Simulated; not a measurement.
What each rung costs, and what it gives

Saddle point of C$_{2}$H$_{6}$F$_{3}$SiZn, doublet (C₂H₆Zn ([CH3][Zn][CH3]) + SiF₃ ([F][Si]([F])[F]) → SiHF₃ ([F][SiH]([F])[F]) + C₂H₅Zn ([CH2][Zn][CH3]); bonds formed: H1–Si5; bonds broken: H1–C2), PBE0-D4/def2-TZVP structure:

```tsv
atom	x (Å)	y (Å)	z (Å)
H1	0.6813	-0.3028	1.1366
C2	-0.1653	-1.3202	0.4871
Zn3	-0.9234	-0.4728	-1.0706
C4	-1.6671	0.4077	-2.6245
Si5	1.6693	0.6382	2.0496
F6	3.1675	0.1240	2.0215
F7	1.2149	0.6643	3.5666
F8	1.6827	2.1401	1.5421
H9	0.5989	-2.0897	0.3640
H10	-0.8044	-1.5472	1.3420
H11	-2.7048	0.7016	-2.4470
H12	-1.1003	1.3091	-2.8720
H13	-1.6491	-0.2523	-3.4954
```

Barriers are electronic and count from the start structure reached by relaxing down the imaginary mode. Spin–orbit coupling is left out.

Computed with an electronic-structure code (basis: as named in each row); correlated methods freeze the cores; orbitals are unrestricted. The 3s and 3p shells of Cu and Zn are frozen; filled d shells are correlated. B3LYP uses VWN-RPA correlation. Extrapolation: Hartree–Fock as exp(−7.88 √X), correlation as X^−2.97.

Times are rough, for one single point on 4 threads of a shared host (AMD EPYC 7R13), with one NVIDIA H100 (or a share of it) where marked.

The estimate by CCSD(T) at an estimated basis limit (MP2 extrapolated from triple and quadruple zeta, plus CCSD(T) − MP2 in triple zeta) is 62.1 kJ/mol.

```json
{"method": "SPW92", "basis": "def2-SVP", "time (s)": "1", "barrier (kJ/mol)": "43.3", "method less estimate": "-18.8"}
{"method": "PBE-D4", "basis": "def2-SVP", "time (s)": "2", "barrier (kJ/mol)": "49.1", "method less estimate": "-12.9"}
{"method": "B3LYP-D4", "basis": "6-31G", "time (s)": "3", "barrier (kJ/mol)": "55.3", "method less estimate": "-6.8"}
{"method": "B3LYP-D4", "basis": "def2-TZVPP", "time (s)": "3 (H100)", "barrier (kJ/mol)": "52.3", "method less estimate": "-9.8"}
{"method": "SPW92", "basis": "def2-TZVPP", "time (s)": "3 (H100)", "barrier (kJ/mol)": "44.2", "method less estimate": "-17.8"}
{"method": "r2SCAN-D4", "basis": "def2-TZVPP", "time (s)": "3 (H100)", "barrier (kJ/mol)": "53.8", "method less estimate": "-8.3"}
{"method": "BLYP-D4", "basis": "def2-TZVPP", "time (s)": "3 (H100)", "barrier (kJ/mol)": "48.0", "method less estimate": "-14.0"}
{"method": "PBE0-D4", "basis": "def2-SVP", "time (s)": "4", "barrier (kJ/mol)": "53.9", "method less estimate": "-8.2"}
{"method": "PBE-D4", "basis": "def2-TZVPP", "time (s)": "4 (H100)", "barrier (kJ/mol)": "50.3", "method less estimate": "-11.8"}
{"method": "B2PLYP", "basis": "def2-TZVPP", "time (s)": "4 (H100)", "barrier (kJ/mol)": "61.1", "method less estimate": "-1.0"}
{"method": "PBE-QIDH", "basis": "def2-TZVPP", "time (s)": "4 (H100)", "barrier (kJ/mol)": "65.0", "method less estimate": "3.0"}
{"method": "PBE0-D4", "basis": "def2-TZVPP", "time (s)": "4 (H100)", "barrier (kJ/mol)": "55.1", "method less estimate": "-7.0"}
{"method": "r2SCAN0-D4", "basis": "def2-TZVPP", "time (s)": "4 (H100)", "barrier (kJ/mol)": "57.9", "method less estimate": "-4.2"}
{"method": "BHLYP-D4", "basis": "def2-TZVPP", "time (s)": "4 (H100)", "barrier (kJ/mol)": "57.1", "method less estimate": "-4.9"}
{"method": "wB97M-V", "basis": "def2-TZVPP", "time (s)": "4 (H100)", "barrier (kJ/mol)": "60.1", "method less estimate": "-2.0"}
{"method": "wB97X-V", "basis": "def2-TZVPP", "time (s)": "4 (H100)", "barrier (kJ/mol)": "57.5", "method less estimate": "-4.5"}
{"method": "B97M-V", "basis": "def2-TZVPP", "time (s)": "5 (H100)", "barrier (kJ/mol)": "50.4", "method less estimate": "-11.7"}
{"method": "CAM-B3LYP-D4", "basis": "def2-TZVPP", "time (s)": "5 (H100)", "barrier (kJ/mol)": "56.5", "method less estimate": "-5.6"}
{"method": "CCSD(T)", "basis": "def2-SVP", "time (s)": "6 (H100)", "barrier (kJ/mol)": "69.0", "method less estimate": "6.9"}
{"method": "MP2", "basis": "def2-QZVPP", "time (s)": "6 (H100)", "barrier (kJ/mol)": "78.3", "method less estimate": "16.2"}
{"method": "RPA on PBE", "basis": "def2-TZVPP", "time (s)": "10 (H100)", "barrier (kJ/mol)": "63.3", "method less estimate": "1.2"}
{"method": "PBE-D4", "basis": "STO-3G", "time (s)": "12", "barrier (kJ/mol)": "-47.8", "method less estimate": "-109.9"}
{"method": "wB97M-V", "basis": "def2-SVP", "time (s)": "12", "barrier (kJ/mol)": "58.6", "method less estimate": "-3.5"}
{"method": "HF", "basis": "STO-3G", "time (s)": "21", "barrier (kJ/mol)": "67.8", "method less estimate": "5.7"}
{"method": "CCSD(T)", "basis": "def2-TZVPP", "time (s)": "56 (H100)", "barrier (kJ/mol)": "63.3", "method less estimate": "1.2"}
```

All methods are single points on the PBE0-D4 structures; a negative value means that the method puts the saddle structure below the start.

T1 diagnostic: at most 0.015. ⟨S²⟩ of the unrestricted Hartree–Fock references: 0.75 to 0.78 (a pure state has 0.75).

Radical steps of this kind take place in plasma deposition and etching.

Labels in which every atom is bracketed show which atoms are joined, not bond orders.
